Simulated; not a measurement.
Program: an electronic-structure code.

Input file:

```yaml
crystal:
  lattice:
    - [5.048742, 0.0, 0.0]
    - [0.0, 5.048742, 0.0]
    - [0.0, 0.0, 18.135561]
  atoms:
    - { symbol: H, position: [0.4277868, 0.0, 0.0551403] }
    - { symbol: H, position: [0.0722132, 0.0, 0.0551403] }
    - { symbol: H, position: [0.9277868, 0.0, 0.0551403] }
    - { symbol: H, position: [0.5722132, 0.0, 0.0551403] }
    - { symbol: H, position: [0.4277868, 0.5, 0.0551403] }
    - { symbol: H, position: [0.0722132, 0.5, 0.0551403] }
    - { symbol: H, position: [0.9277868, 0.5, 0.0551403] }
    - { symbol: H, position: [0.5722132, 0.5, 0.0551403] }
    - { symbol: C, position: [0.25, 0.0, 0.0901378] }
    - { symbol: C, position: [0.75, 0.0, 0.0901378] }
    - { symbol: C, position: [0.25, 0.5, 0.0901378] }
    - { symbol: C, position: [0.75, 0.5, 0.0901378] }
    - { symbol: C, position: [0.25, 0.25, 0.1393505] }
    - { symbol: C, position: [0.75, 0.25, 0.1393505] }
    - { symbol: C, position: [0.25, 0.75, 0.1393505] }
    - { symbol: C, position: [0.75, 0.75, 0.1393505] }
    - { symbol: C, position: [0.0014343, 0.24970117, 0.18455812] }
    - { symbol: C, position: [0.49858154, 0.25039834, 0.18457763] }
    - { symbol: C, position: [0.00051019, 0.74996082, 0.19205743] }
    - { symbol: C, position: [0.49946157, 0.75038823, 0.19208733] }
    - { symbol: C, position: [4.79e-06, 0.01690098, 0.23860099] }
    - { symbol: C, position: [0.5004315, 0.0177986, 0.23832916] }
    - { symbol: C, position: [-9.32e-06, 0.4834565, 0.23725617] }
    - { symbol: C, position: [0.4994561, 0.48415262, 0.23755012] }
    - { symbol: C, position: [0.25064453, 0.09038186, 0.28503075] }
    - { symbol: C, position: [0.75001944, 0.09518072, 0.28155221] }
    - { symbol: C, position: [0.24889933, 0.41408002, 0.28182981] }
    - { symbol: C, position: [0.75011038, 0.41345263, 0.28152634] }
    - { symbol: H, position: [0.7494825, 0.01940731, 0.33723431] }
    - { symbol: H, position: [0.24691131, 0.49729341, 0.33720945] }
    - { symbol: H, position: [0.75151497, 0.49627309, 0.33754484] }
    - { symbol: C, position: [0.25972769, 0.99165511, 0.36693349] }
    - { symbol: F, position: [0.29351056, 1.19225308, 0.41533964] }
    - { symbol: F, position: [0.04103954, 0.86023961, 0.39013053] }
    - { symbol: F, position: [0.45902404, 0.81921545, 0.38191108] }
total_charge: 7
basis:
  ecutwfc: 420.0
kpoints:
  mp_grid: { grid: [2, 2, 1] }
hamiltonian:
  xc: pbesol
  pseudopotentials: { kind: paw, paw: { folder: soft_1 } }
scf:
  occupations: { method: gaussian, width: 0.02 }
  lower_state_search: "off"
  max_iter: 64
neb:
  images: 7
  f_tol: 0.03
  initial_path: idpp
  max_iterations: 8
  constraints: [{ sites: [0, 1, 2, 3, 4, 5, 6, 7, 8, 9, 10, 11, 12, 13, 14, 15] }]
  final_atoms:
    - { symbol: H, position: [0.42778688, 0.0, 0.05514028] }
    - { symbol: H, position: [0.07221316, 0.0, 0.05514028] }
    - { symbol: H, position: [0.92778692, 0.0, 0.05514028] }
    - { symbol: H, position: [0.5722132, 0.0, 0.05514028] }
    - { symbol: H, position: [0.42778688, 0.50000004, 0.05514028] }
    - { symbol: H, position: [0.07221316, 0.50000004, 0.05514028] }
    - { symbol: H, position: [0.92778692, 0.50000004, 0.05514028] }
    - { symbol: H, position: [0.5722132, 0.50000004, 0.05514028] }
    - { symbol: C, position: [0.25000002, 0.0, 0.09013782] }
    - { symbol: C, position: [0.75000006, 0.0, 0.09013782] }
    - { symbol: C, position: [0.25000002, 0.50000004, 0.09013782] }
    - { symbol: C, position: [0.75000006, 0.50000004, 0.09013782] }
    - { symbol: C, position: [0.25000002, 0.25000002, 0.13935053] }
    - { symbol: C, position: [0.75000006, 0.25000002, 0.13935053] }
    - { symbol: C, position: [0.25000002, 0.75000006, 0.13935053] }
    - { symbol: C, position: [0.75000006, 0.75000006, 0.13935053] }
    - { symbol: C, position: [0.00115565, 0.24898514, 0.1845384] }
    - { symbol: C, position: [0.498917, 0.25101518, 0.18458877] }
    - { symbol: C, position: [0.00045396, 0.74967501, 0.19204812] }
    - { symbol: C, position: [0.49939749, 0.75089886, 0.19213397] }
    - { symbol: C, position: [0.00067417, 0.01619567, 0.23905765] }
    - { symbol: C, position: [0.50085101, 0.01879784, 0.23823348] }
    - { symbol: C, position: [-0.00101085, 0.48286834, 0.23682895] }
    - { symbol: C, position: [0.49940554, 0.48490331, 0.23770859] }
    - { symbol: C, position: [0.25242417, 0.0948688, 0.28526116] }
    - { symbol: C, position: [0.7501273, 0.09201031, 0.28172792] }
    - { symbol: C, position: [0.2470145, 0.41570946, 0.2811313] }
    - { symbol: C, position: [0.75038449, 0.41253253, 0.28183054] }
    - { symbol: H, position: [0.74913089, 0.01019393, 0.3370206] }
    - { symbol: H, position: [0.23996785, 0.50061875, 0.33618195] }
    - { symbol: H, position: [0.75374632, 0.49561354, 0.33787145] }
    - { symbol: C, position: [0.28036101, 1.02110106, 0.3683563] }
    - { symbol: F, position: [-0.58869676, 1.21203744, 0.40645809] }
    - { symbol: F, position: [0.05031571, 0.9868394, 0.40516049] }
    - { symbol: F, position: [0.42238139, 0.79844121, 0.38161583] }
  order_check: false
```

Command:

```bash
$ dft run input.yaml --threads 1 --pin off --max-ram 3072MiB --backend cpu --events-out ev --progress --plain --runs-dir out
```

Does this input run?

No converged result was reached.

```
[...]
Error: did not converge after 64 iterations: dr2 = 1.23e-4 (threshold 1.00e-7), under the density mixer `msr1`, which `scf.mixing.algorithm: auto` chose by the deck's other keys (type `scf.mixing.algorithm: msr1` to keep it); raise `scf.max_iter`, which need not help a stalled SCF, or adjust the mixing (`scf.mixing`) or, under a smearing, its width (`scf.occupations.width`, in either direction: another width is another result); this run sums exchange and correlation on more points than the …
```

Cost: the PBEsol path search behind this (35 atoms in its input) lasted 3.7 min of wall time on one thread of Arm Neoverse V2, with a peak memory of 0.85 GiB. The host was shared, so the time is rough. The program was a development build.
